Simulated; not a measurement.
All-electron atom: Cl3+ in [Ne] 3s2 3p2.

All-electron calculation, non-relativistic Kohn-Sham, PBEsol, spin-unpolarised, spherical densities, point nucleus. Program: a radial shooting solver on a logarithmic mesh with Libxc functionals.

Energy parts (hartree):
| part | energy |
|---|---|
| total | -456.42652 |
| kinetic | 455.87511 |
| electron-nucleus | -1064.71228 |
| Hartree | 178.41707 |
| exchange-correlation | -26.00641 |

Orbitals (lengths in bohr, moments of r in powers of bohr; <r^-3> diverges for s and p1/2):
orbital	occ.	eigenvalue (hartree)	<r^-3>	<r^4>	<1/r>
1s	2	-102.2555	-	0.0003258	16.53
2s	2	-10.85252	-	0.1002	3.288
2p	6	-8.68687	101.4	0.08986	3.204
3s	2	-2.15217	-	7.865	0.9882
3p	2	-1.65598	11.05	11.61	0.8922

The highest occupied level is 3p at -45.061 eV. Summed over all electrons, <r^2> = 11.56 bohr^2, which gives a Langevin (diamagnetic) susceptibility term of -9.15 x 10^-6 cm^3/mol. The density falls to 0.001 e/bohr^3 at r = 3.05 bohr. Virial ratio -V/T = 2.00121. The electron density at the nucleus is 3222 e/bohr^3. For comparison, the ionisation energy in NIST's Atomic Spectra Database is 53.2 eV (semi-empirical). In exact Kohn-Sham theory the highest level is minus the ionisation energy, but local and semilocal functionals leave it too shallow, through self-interaction and a potential that decays too fast; potentials with the right tail come closer.

Beside tabulated values, note that spin-unpolarised runs miss the spin-polarisation part of the exchange energy of open shells.

The run behind this took 0.05 s of wall time on one thread (processor not recorded).
